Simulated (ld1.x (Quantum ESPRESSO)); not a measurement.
## PBE ultrasoft dataset for lead, scalar-relativistic all-electron reference.

Pb (Z = 82), ultrasoft, made with ld1.x (Quantum ESPRESSO) 7.5 (PBE, scalar-relativistic). Core [Xe], reference 4f14 5d10 6s2 6p0 (charge +2). Waves: 6s (bound): rcut 1.55, rcutus 2.05 bohr; 6s channel at 3.05 Ry: rcut 1.55, rcutus 2.05 bohr; 6p (bound, empty): rcut 1.75, rcutus 2.20 bohr; 6p channel at -0.9 Ry: rcut 1.75, rcutus 2.20 bohr; 5d (bound): rcut 1.45, rcutus 1.90 bohr; 5d channel at -2.15 Ry: rcut 1.45, rcutus 1.90 bohr; 4f (bound): rcut 0.65, rcutus 0.75 bohr; 4f channel at -10.65 Ry: rcut 0.65, rcutus 0.75 bohr. Local part: all-electron potential smoothed inside 1.30 bohr (lloc = -1). Core correction: none. Augmentation charge: PSQ, inside the norm-conserving radii.

All-electron outer shells of the reference configuration (PBE, scalar-relativistic, ld1.x):

```csv
shell,level (eV),outermost node (bohr),outermost maximum (bohr)
5s,-160.93,0.45,0.79
4f,-149.69,–,0.35
5p,-102.61,0.49,0.88
5d,-37.85,0.52,1.07
6s,-27.44,1.01,1.93
6p,-17.17,1.18,2.41
```

Q: Does this generation succeed?

A: No. ld1.x (Quantum ESPRESSO) 7.5 stopped with "compute_chi: chi too large beyond r_c": the function χ = (ε − T − V_loc)φ does not vanish beyond the cutoff radius.

The calculation behind this lasted 0.16 s of wall time on one thread (processor not recorded).
